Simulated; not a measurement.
Ac+, configuration [Xe] 4f14 5d10 6s1 6p6 7s2 6d1 (not the ground configuration). Method: scalar-relativistic Kohn-Sham, r2SCAN, spin-polarised, spherical densities, finite nucleus; open shells are filled with parallel spins first (spin-orbit coupling, left out, can overturn this in heavy ions); meta-GGA in the generalised Kohn-Sham scheme; Fermi nuclear charge, rms radius 5.6697 fm; computed with a radial shooting solver on a logarithmic mesh with Libxc functionals.

Normalised radial functions P(r) = r R(r), r in bohr:

| r | 7s down |
|---|---|
| 0.001061 | 0.0237 |
| 0.001245 | 0.0263 |
| 0.001462 | 0.0290 |
| 0.001715 | 0.0318 |
| 0.001997 | 0.0345 |
| 0.002343 | 0.0375 |
| 0.00275 | 0.0403 |
| 0.003227 | 0.0430 |
| 0.003787 | 0.0453 |
| 0.004444 | 0.0470 |
| 0.005173 | 0.0478 |
| 0.006071 | 0.0476 |
| 0.007124 | 0.0459 |
| 0.00836 | 0.0423 |
| 0.009811 | 0.0364 |
| 0.01142 | 0.0284 |
| 0.0134 | 0.0173 |
| 0.01573 | 0.0035 |
| 0.01846 | -0.0126 |
| 0.02166 | -0.0301 |
| 0.02522 | -0.0464 |
| 0.02959 | -0.0612 |
| 0.03473 | -0.0706 |
| 0.04075 | -0.0714 |
| 0.04782 | -0.0608 |
| 0.05567 | -0.0389 |
| 0.06533 | -0.0046 |
| 0.07667 | 0.0363 |
| 0.08997 | 0.0748 |
| 0.1056 | 0.0990 |
| 0.1239 | 0.0971 |
| 0.1442 | 0.0654 |
| 0.1693 | 0.0042 |
| 0.1986 | -0.0689 |
| 0.2331 | -0.1266 |
| 0.2735 | -0.1406 |
| 0.3185 | -0.0990 |
| 0.3737 | -0.0050 |
| 0.4386 | 0.1073 |
| 0.5146 | 0.1899 |
| 0.6039 | 0.1997 |
| 0.7031 | 0.1264 |
| 0.8251 | -0.0179 |
| 0.9682 | -0.1793 |
| 1.136 | -0.2931 |
| 1.333 | -0.3103 |
| 1.552 | -0.2210 |
| 1.822 | -0.0367 |
| 2.138 | 0.1891 |
| 2.509 | 0.3987 |
| 2.944 | 0.5465 |
| 3.455 | 0.6038 |
| 4.022 | 0.5709 |
| 4.72 | 0.4677 |
| 5.539 | 0.3304 |
| 6.5 | 0.1987 |
| 7.627 | 0.0998 |
| 8.879 | 0.0433 |
| 10.42 | 0.0146 |
| 12.23 | 0.0039 |

7s down: eigenvalue -9.670 eV, 6 radial nodes at r = 0.0163, 0.0666, 0.171, 0.376, 0.811, 1.87 bohr, <r> = 3.87 bohr, 90 % of the charge inside 5.53 bohr.

Time and hardware: the run behind this took 0.38 s of wall time on one thread (processor not recorded).
